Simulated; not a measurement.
Series: Si29H36 with surface Si-H replaced by Si-CH3. Isolated molecules, 0 K electronic values unless said otherwise. Each species was relaxed from one start; no search for lower structures was made at this level. All members: neutral, multiplicity 1. Level: PBE-D3(BJ)/def2-SVP.  Orbital energies are measured against the vacuum level.

| species | k (number of CH3 groups) | HOMO (eV) |
|---|---|---|
| Si29H36 nanodot | 0 | -6.21 |
| Si29H35(CH3)1 nanodot, groups spread as far apart as possible | 1 | -6.14 |
| Si29H34(CH3)2 nanodot, groups spread as far apart as possible | 2 | -6.10 |
| Si29H32(CH3)4 nanodot, groups spread as far apart as possible | 4 | withheld |
| Si29H30(CH3)6 nanodot, groups spread as far apart as possible | 6 | -5.92 |

Task: Fit HOMO = a + b·x to the 4 complete rows by least squares, with x = k, the number of CH3 groups. Give a, b and the rms residual, and predict the withheld value.

Result: Means of the 4 rows: x̄ = 2.25, ȳ = -6.0925 eV. Σ(x − x̄)² = 20.75 and Σ(x − x̄)(y − ȳ) = 0.9725, so b = 0.047 and a = ȳ − b·x̄ = -6.198 eV. The rms residual is 0.009 eV. At x = 4 the line gives -6.01 eV. The run for Si29H32(CH3)4 nanodot, groups spread as far apart as possible gave -6.01 eV, so the line is off by 0.00 eV, within twice the rms residual.

Codes: unnamed code.
